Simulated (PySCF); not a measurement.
Work out the structure from these simulated measurements.

Formula: C2H6BF3S.

| Quantity | Value |
| --- | --- |
| Rotational structure | rotational constants A, B, C: 2.798, 1.721, 1.470 GHz [PBE0-D3(BJ)/def2-SVP] |
| UV, strongest line | among the 10 lowest singlet transitions: S8 at 9.16 eV (135 nm, f = 0.169) [TDDFT CAM-B3LYP/def2-SVPD] |
| NMR, other nuclei | isotropic shieldings of nuclei other than C and H, by class: 95 (1 B), 318 (3 F), 519 (1 S) ppm [GIAO B3LYP/pcSseg-1] |
| UV, first state | lowest singlet excitation: 6.86 eV (181 nm, f = 0.003) [TDDFT CAM-B3LYP/def2-SVPD] |
| 13C NMR | chemical shifts (computed TMS as zero) by class: 22.6 (2 C) ppm [GIAO B3LYP/pcSseg-1] |
| Triplet | lowest triplet excitation (Tamm–Dancoff): 6.33 eV [TDA CAM-B3LYP/def2-SVPD] |

The electronic properties come from PySCF, for the isolated species, density fitting. Levels stand in brackets. Isolated species at its PBE0-D3(BJ)/def2-SVP geometry, gas phase. NMR classes are plain means over equivalent atoms (diastereotopic ones count apart unless rotation or inversion swaps them), as if these changed places fast.

Question: Give a SMILES that accounts for the data.

Answer: 2 carbons fall into 1 class: carbon bonded to S and 3 H (22.6 ppm, 2 C). The other shieldings belong to: 95 ppm, boron bonded to 3 F and S; 318 ppm, fluorine bonded to B; 519 ppm, sulfur bonded to B and 2 C. The optimised geometry has point group Cs and is an asymmetric top. Structure: B(SMe2)F3 (`CS(C)->B(F)(F)F`). The assignments are read from this structure; whether some other isomer fits the data as well wasn't checked.

Wall time of the runs with 13 atoms in the input: B3LYP/pcSseg-1 NMR shielding, 16 s; TDDFT CAM-B3LYP/def2-SVPD, 58 s; PBE0-D3(BJ)/def2-SVP geometry optimisation, 71 s. They ran on one thread of Arm Neoverse V1. The times give a sense of scale, and aren't a controlled comparison. The hosts were shared, so the times are rough.
